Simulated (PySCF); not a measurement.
Species: B(CO)Me3, C₄H₉BO.
Cartesian coordinates in Å at the PBE0-D3(BJ)/def2-SVP level; atoms count from 1:
```xyz
15
C4H9BO angstrom
B     -0.0030   -0.0060    0.1515
C     -0.0101    0.0079    1.7129
O     -0.0114    0.0200    2.8446
C      1.5779    0.0032   -0.2711
H      1.5970    0.0055   -1.3739
H      2.1346   -0.8878    0.0608
H      2.1259    0.8978    0.0647
C     -0.7988    1.3544   -0.2915
H     -0.8270    1.3458   -1.3943
H     -0.2930    2.2842    0.0138
H     -1.8422    1.3985    0.0586
C     -0.7819   -1.3803   -0.2742
H     -1.8312   -1.4209    0.0588
H     -0.2784   -2.3013    0.0602
H     -0.7912   -1.3974   -1.3770
```

A calculation gives these core lines: B 1s: 194.73 eV; C 1s: 289.72 (area 3), 294.67 (area 1) eV; O 1s: 541.07 eV.

Level of theory: delta-SCF UKS SCAN, pcX-2 on the ionised atom, pcseg-1 elsewhere, spin-free X2C (PySCF 2.14.0). Geometry: PBE0-D3(BJ)/def2-SVP; no solvent, vibrations or thermal averaging.

Problem. Order the carbon atoms by C 1s binding energy.

Solution. 289.72 eV: C4/C8/C12 (carbon bonded to B and 3 H); 294.67 eV: C2 (carbon bonded to B and O). Lowest listed C 1s: C4/C8/C12, bonded to 3 H and B. Highest, 4.95 eV above it: C2, bonded to O and B.

Bonded neighbours of each site: B1: 4 C; C2: O and B; O3: C; C4/C8/C12: 3 H and B.

Problem. Which effective nuclear charge Zeff reproduces each element's mean 1s value in the hydrogen-like formula E = 13.606 eV × Zeff²?

Solution. B (Z = 5): mean 194.7 eV, Zeff = 3.78, Z − Zeff = 1.22; C (Z = 6): mean 291.0 eV, Zeff = 4.62, Z − Zeff = 1.38; O (Z = 8): mean 541.1 eV, Zeff = 6.31, Z − Zeff = 1.69. Means run over the listed sites, weighted by atom count.

The first atom of each set that the bonding makes equivalent was ionised and stands for the set. The unrestricted hole states depart most from a pure doublet (⟨S²⟩ = 0.75; over 0.85 named) for C 1s of C2 (0.97), which makes this value less certain.

The PySCF run behind this (15 atoms in its input) took 35 s of wall time on one thread of Arm Neoverse V1, with a peak memory of 0.56 GiB. The host was shared with other jobs.
